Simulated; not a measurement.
Consider the substitution at a C–C bond: `CC[CH2][ZnH]` + CH₃SH → `CCSC` + `[CH3][ZnH]`.

Calculated with an electronic-structure code (gas phase, PBE0-D4/def2-TZVP geometries, no zero-point term in ΔE). CCSD(T)/CBS adds triple-zeta CCSD(T) − MP2 to the extrapolated MP2 energy (def2 sets, frozen cores). This one scheme is used for every species. DFT in def2-TZVPP. Scalar relativity is left out up to krypton. Each species was taken in one conformer, which may not be the lowest.

`CC[CH2][ZnH]`:

```xyz
12

C     0.680    0.719   -1.046
C     0.570   -0.625   -0.345
C    -0.731   -0.787    0.439
Zn   -1.052    0.563    1.820
H     0.683    1.545   -0.325
H     1.595    0.797   -1.637
H    -0.167    0.880   -1.720
H     0.657   -1.421   -1.096
H     1.430   -0.753    0.322
H    -1.583   -0.759   -0.252
H    -0.768   -1.775    0.915
H    -1.314    1.616    2.924
```

CH₃SH:

Z-matrix (Å, degrees):
```
C
S 1 1.806
H 1 1.089 2 111.5
H 1 1.089 2 111.5 3 -123.8
H 1 1.090 2 106.2 3 118.1
H 2 1.342 1 97.1 3 61.9
```

`CCSC`:

Z-matrix (Å, degrees):
```
C
C 1 1.516
H 1 1.092 2 111.5
H 1 1.094 2 110.5 3 119.5
H 1 1.091 2 110.8 3 -120.3
S 2 1.805 1 114.8 3 62.9
H 2 1.094 1 111.2 3 -60.8
H 2 1.093 1 110.6 3 -179.4
C 6 1.797 2 100.6 1 -68.9
H 9 1.092 6 111.0 2 -57.6
H 9 1.090 6 106.8 2 -175.7
H 9 1.091 6 112.1 2 65.7
```

`[CH3][ZnH]`:

```xyz
6

C     0.067    0.575    0.408
Zn   -0.116   -1.002   -0.710
H     0.596    1.372   -0.121
H    -0.912    0.962    0.704
H     0.627    0.348    1.319
H    -0.262   -2.256   -1.599
```

Question: Is it downhill or uphill in electronic energy at CCSD(T)/CBS, and by how much? (Best estimate.)

Answer: The calculation gave: Downhill: ΔE = -4.2 kcal/mol.

Question: What do these levels give: ωB97M-V, CCSD/def2-TZVPP, HF/def2-QZVPP, MP2/def2-QZVPP, HF/CBS(def2), CCSD/CBS(def2)? (Estimate.)

Answer: Computed: ωB97M-V -4.4, CCSD/def2-TZVPP -3.2, HF/def2-QZVPP -3.5, MP2/def2-QZVPP -4.8, HF/CBS(def2) -3.6, CCSD/CBS(def2) -3.9 kcal/mol.

Largest T1 diagnostic among the species: 0.014.

Wall-clock times of runs on species here (6 to 12 atoms): PBE0-D4/def2-TZVPP single point (4 runs), 0.35 to 6 s each; B97M-V/def2-TZVPP single point (3 runs), 0.9 to 4.7 s each; PBE0-D4/def2-TZVP relaxation (4 runs), 2.7 to 24 s each; CCSD(T)/def2-QZVPP single point, 14 s; PBE0-D4/def2-TZVP vibrational analysis (3 runs), 7.5 s to 2.1 min each; CCSD(T)/def2-TZVPP single point (2 runs), 1.4 to 49 s each. They ran on 4 threads of various Arm Neoverse and Intel Xeon processors. The hosts were shared, so the times are rough. The program was a development build.
